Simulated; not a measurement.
Gas-phase reaction R1 → P1 + P2, each structure at its B3LYP-D3(BJ)/def2-SVP stationary point, reached from a drawn start (curvature not checked).
R1, C5H14O2Si (SMILES CCO[SiH](C)OCC) (charge 0, multiplicity 1):
```xyz
22

C      3.485    -0.849     0.342
C      2.148    -0.430    -0.241
O      1.546     0.530     0.612
Si     0.007     1.121     0.448
C     -0.210     2.081    -1.145
O     -1.014    -0.198     0.459
C     -2.419    -0.179     0.309
C     -2.957    -1.594     0.412
H      4.150     0.022     0.446
H      3.345    -1.293     1.339
H      3.977    -1.591    -0.307
H      2.293    -0.003    -1.253
H      1.484    -1.307    -0.351
H     -0.223     1.986     1.635
H      0.516     2.909    -1.204
H     -1.221     2.515    -1.217
H     -0.060     1.430    -2.023
H     -2.881     0.458     1.089
H     -2.698     0.261    -0.669
H     -2.700    -2.031     1.390
H     -4.053    -1.606     0.299
H     -2.517    -2.230    -0.372
```
P1: C3H9O2Si (SMILES CCO[SiH](C)[O]), charge 0, multiplicity 2.
P2: C2H5 (SMILES [CH2]C), charge 0, multiplicity 2.

P less R. No zero-point or thermal terms; singlets are restricted closed shells; open shells are unrestricted. One arrangement of each flexible species, with no search for the lowest.

Cores are frozen in the correlated methods. CBS: X⁻³ extrapolation of the correlation energy, Hartree–Fock from the larger set.

Run with an electronic-structure code. Each number belongs to the level named beside it.

Task: Give the reaction energy at the level SCS-MP2/cc-pV(D+d)Z.

Result: 415 kJ/mol

Task: Predict the reaction energy from MP2/CBS(cc-pV(T+d)Z, cc-pV(Q+d)Z) + ΔCCSD(T)/cc-pV(D+d)Z.

Result: 427 kJ/mol

Task: What reaction energy does MP2/cc-pV(D+d)Z give?

Result: 429 kJ/mol
